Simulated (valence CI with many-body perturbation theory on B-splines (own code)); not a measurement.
Values are calculated unless marked as measured or tabulated.
Ra64+: what each term of the Hamiltonian does

Method: relativistic CI+MBPT: six valence electrons over a frozen Dirac-Fock core [Ar], a basis of 7 s, 7 p, 8 d, 6 f, 4 g, 1 h functions for each j, with the one-electron correlation potential Σ1 (screened to all orders), the two-electron term Σ2, the three-electron term Σ3, Breit, model QED; selected single and double excitations, second order for the rest, scaled by the run's own slope (own B-spline code, finite nucleus).

No measured spectrum was set against this ion. As an estimate, large intervals hold to a few tenths of a per cent, small ones and those within an open d or f shell to about a per cent. Core correlation moves these levels by up to 21000 cm⁻¹, and in measured spectra 5 to 20 % of such shifts remained as error; rates that hang on mixing are uncertain with them. Among the levels kept, up to 880 cm⁻¹ of a level comes from second order outside the variational space, and about a tenth of that is noise between levels of different J, which matters for small intervals. The list stops below the first excitations out of the core. Only levels of the ground parity were solved; by the run's estimate the other parity begins above the list, which can be wrong where configurations are misplaced.

Each rung adds one term. CI alone is the Dirac-Coulomb CI over the frozen core; QED comes last and gives the full result, which names the levels. Energies are above (3d3/2^4 3d5/2^2) J=4 on the same rung, in cm⁻¹.

Levels are named by their leading jj configuration (3d3/2^4 stands for four electrons in 3d with j = 3/2), which in mixed levels can hold well under half, so a name can repeat and another be missing. Letters in brackets count levels of one name in rising energy.

```tsv
Level	CI alone
(3d3/2^4 3d5/2^2) J=2	78949
(3d3/2^4 3d5/2^2) J=0	272578
(3d3/2^3 3d5/2^3) J=3 [a]	1226890
(3d3/2^3 3d5/2^3) J=4 [a]	1235210
(3d3/2^3 3d5/2^3) J=1 [a]	1273600
(3d3/2^3 3d5/2^3) J=6	1333400
(3d3/2^3 3d5/2^3) J=5	1326490
(3d3/2^3 3d5/2^3) J=2 [a]	1391930
(3d3/2^3 3d5/2^3) J=3 [b]	1410670
(3d3/2^3 3d5/2^3) J=0	1492750
(3d3/2^3 3d5/2^3) J=4 [b]	1557850
(3d3/2^3 3d5/2^3) J=1 [b]	1552540
(3d3/2^3 3d5/2^3) J=2 [b]	1567430
(3d3/2^3 3d5/2^3) J=3 [c]	1570660
(3d3/2^2 3d5/2^4) J=2	2506180
(3d3/2^2 3d5/2^4) J=0	2526860
```

What do these energies become with core correlation, Breit and QED?

(3d3/2^4 3d5/2^2) J=2 84815 (+5866); (3d3/2^4 3d5/2^2) J=0 287839 (+15261); (3d3/2^3 3d5/2^3) J=3 [a] 1223380 (-3509); (3d3/2^3 3d5/2^3) J=4 [a] 1225490 (-9714); (3d3/2^3 3d5/2^3) J=1 [a] 1276130 (+2533); (3d3/2^3 3d5/2^3) J=6 1295710 (-37694); (3d3/2^3 3d5/2^3) J=5 1300240 (-26250); (3d3/2^3 3d5/2^3) J=2 [a] 1379760 (-12166); (3d3/2^3 3d5/2^3) J=3 [b] 1394110 (-16560); (3d3/2^3 3d5/2^3) J=0 1479880 (-12869); (3d3/2^3 3d5/2^3) J=4 [b] 1537610 (-20236); (3d3/2^3 3d5/2^3) J=1 [b] 1552860 (+324); (3d3/2^3 3d5/2^3) J=2 [b] 1557580 (-9850); (3d3/2^3 3d5/2^3) J=3 [c] 1558640 (-12019); (3d3/2^2 3d5/2^4) J=2 2496050 (-10133); (3d3/2^2 3d5/2^4) J=0 2523250 (-3606).

How does the ionisation energy move along the ladder, and which term matters most?

CI alone 7209.8, + Σ1 7212.0, + Σ2 7225.6, + Σ3 7225.9, + Breit 7221.9, + QED 7221.9 eV. The largest step is Σ2, 13.5 eV. NIST lists 7222 ± 24 eV (theoretical).

Cost: the calculation behind this took 3.1 min of wall time on one thread of Intel Xeon at 2.3 GHz. The host was shared with other jobs, which can slow a run.
